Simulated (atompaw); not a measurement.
# Pb (Z = 82): PAW (atompaw) pseudisation with LDA (PW92), scalar-relativistic reference atom.

atompaw 4.2.0.5 was run on this input:

```
Pb 82
LDA-PW scalarrelativistic loggrid 2001 logderivrange -4 5 226
6 6 5 4 0 0
6 1 2
0 0 0
c
c
c
c
c
v
c
c
c
c
v
c
c
v
c
2
2.10 1.65 1.85 1.40
y
0.5
n
y
0.55
n
y
-1.2
n
custom rrkj gramschmidtortho sinc
3 0 ultrasoft
2.10
1.05
2.10
2.10
2.10
2.10
PWSCFOUT
UPFDX 0.0125d0 UPFXMIN -7.d0 UPFZMESH 82.d0
END
```

Command:

```bash
atompaw < Pb.input > Pb.log
```

Resulting log (summary file):

```
[... start of the log left out ...]
   Valence                  :     -847.92878630195878

 PAW parameters:
       lmax =            2
         rc =    2.1115190982905325
        irc =         1473
   rc_shape =    1.6594200795629048
    rc_vloc =    1.8526411398150895
    rc_core =    1.4067061519806248
   Vloc: Non norm-conserving form with l= 3;e=   0.0000E+00
   Projector type: RRKJ pseudization + Gram-Schmidt ortho.
   Sinc^2 compensation charge shape zeroed at   1.6594E+00

 Number of basis functions     6
 No.   n  nodes  l      Energy         Cp coeff         Occ
  1    6    5    0   -0.9055999E+00  0.1000000E+01  0.2000000E+01
  2  999    6    0    0.5000000E+00  0.9531213E+00  0.0000000E+00
  3    6    4    1   -0.2722927E+00  0.1000000E+01  0.2000000E+01
  4  999    5    1    0.5500000E+00  0.4948237E-02  0.0000000E+00
  5    5    2    2   -0.1565010E+01  0.1000000E+01  0.1000000E+02
  6  999    3    2   -0.1200000E+01  0.3943082E-01  0.0000000E+00

 Eigenvalues of overlap operator (in the basis of projectors):
    1       -2.93000566E-01
    2        1.12007305E-01
    3        1.22269289E+00
    4        2.98353786E+00
    5        7.40447546E+00
    6        1.23027539E+01

The overlap operator has at least one negative eigenvalue!
It might be not positive definite...
Program is stopping.
This probably means that your projectors are too similar
or that your PAW basis is incomplete.
Advice: try to change your input parameters (f.i. : reference energies).
```

The run stopped because the overlap operator built from these waves and projectors is not positive definite.

The run took about 12 s on one core of a shared host (Intel(R) Xeon(R) Platinum 8375C CPU @ 2.90GHz, 128 threads, 992 GiB, load 49).
